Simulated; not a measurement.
Calculated with an electronic-structure code (gas phase, PBE0-D4/def2-TZVP geometries, no zero-point term in ΔE). CBS: MP2 limit from def2 TZ/QZ plus the TZ coupled-cluster correction, frozen cores. This one scheme is used for every species, atoms too. Functionals use def2-TZVPP. B3LYP here is the variant with VWN-RPA as its local correlation; programs differ in this. Open shells (•) are unrestricted, without spin–orbit coupling. Spin–orbit coupling would lower the free atoms: a little for C, F, O, Si. One conformer a species, not always the lowest.

`O[Si@@]1([SiH3])N[C@H]1F` → C• + F• + 6 H• + N• + O• + 2 Si•  (atomization)

CCSD(T)/CBS gives +4236.5 kJ/mol.

(1) Another level gave +4095.3 kJ/mol. Which?
A. PBE-D4/def2-TZVPP
B. MP2/def2-TZVPP
C. CCSD(T)/def2-TZVPP
D. B3LYP-D4/def2-TZVPP

Largest T1 diagnostic among the species: 0.014.

## Answers

(1) C. CCSD(T)/def2-TZVPP 4095.3, B3LYP-D4 4227.1, PBE-D4 4327.9, MP2/def2-TZVPP 4181.6 kJ/mol.

In def2-TZVPP, CCSD(T) changes the Hartree–Fock value by +1189.4 kJ/mol (the triples alone add +74.7 kJ/mol) and MP2 changes it by +1275.7 kJ/mol; breaking electron pairs costs correlation energy, which Hartree–Fock lacks. The D4 term adds +44.2 kJ/mol with B3LYP and +23.4 kJ/mol with PBE0; it sums over pairs of atoms, weighted by their polarisabilities, and B3LYP, whose exchange is more repulsive, gets the larger term.

For atomizations the MP2-based limit and the directly extrapolated one differ by several kJ/mol either way, and by 10 to 25 for some Ge, Se and Sn compounds, so smaller differences from it don't rank the levels.

Wall-clock times of runs on species here (12 atoms): PBE-D4/def2-TZVPP single point, 3.7 s; PBE0-D4/def2-TZVPP single point, 3.7 s; B3LYP-D4/def2-TZVPP single point, 4.8 s; CCSD(T)/def2-TZVPP single point, 9.5 s; PBE0-D4/def2-TZVP relaxation, 41 s. They ran on one NVIDIA H100 GPU, with 2 threads of AMD EPYC 7R13. The hosts and some GPUs were shared, and the program was a development build.
